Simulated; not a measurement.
W2+, 72 electrons, occupied as [Xe] 4f14 5d3.75 5f0.25 (fractional occupations, a model configuration). Method: Dirac Kohn-Sham, BP86, spin-unpolarised, spherical densities, finite nucleus; open shells are shared between the two j in proportion to 2j + 1; Fermi nuclear charge, rms radius 5.3658 fm; computed with a radial shooting solver on a logarithmic mesh with Libxc functionals.

Unscreened Slater integrals over Kohn-Sham orbitals (cm^-1). Large and small components are both included.

F0(5f7/2,5f7/2): 30825
F2(5f7/2,5f7/2): 16454
F4(5f7/2,5f7/2): 10802
F6(5f7/2,5f7/2): 7929.9
F0(5f7/2,5f5/2): 30849
F2(5f7/2,5f5/2): 16458
F4(5f7/2,5f5/2): 10802
G2(5f7/2,5f5/2): 16457
G4(5f7/2,5f5/2): 10801
G6(5f7/2,5f5/2): 7929.1
F0(5f7/2,5d5/2): 39305
F2(5f7/2,5d5/2): 7368.1
F4(5f7/2,5d5/2): 3015.5
G1(5f7/2,5d5/2): 4006.6
G3(5f7/2,5d5/2): 2351.9
G5(5f7/2,5d5/2): 1627.1
F0(5f7/2,5d3/2): 39339
F2(5f7/2,5d3/2): 7052.2
G3(5f7/2,5d3/2): 2153.1
G5(5f7/2,5d3/2): 1490.5
F0(5f5/2,5f5/2): 30872
F2(5f5/2,5f5/2): 16461
F4(5f5/2,5f5/2): 10802
F0(5f5/2,5d5/2): 39385
F2(5f5/2,5d5/2): 7420.2
F4(5f5/2,5d5/2): 3048.2
G1(5f5/2,5d5/2): 4081.1
G3(5f5/2,5d5/2): 2391.9
G5(5f5/2,5d5/2): 1653.7
F0(5f5/2,5d3/2): 39420
F2(5f5/2,5d3/2): 7103.5
G1(5f5/2,5d3/2): 3736.0
G3(5f5/2,5d3/2): 2192.1
F0(5d5/2,5d5/2): 106380
F2(5d5/2,5d5/2): 54865
F4(5d5/2,5d5/2): 36016
F0(5d5/2,5d3/2): 107930
F2(5d5/2,5d3/2): 55633
G2(5d5/2,5d3/2): 55584
G4(5d5/2,5d3/2): 36499
F0(5d3/2,5d3/2): 109570
F2(5d3/2,5d3/2): 56515

Cost: the calculation behind this took 0.25 s of wall time on one thread (processor not recorded).
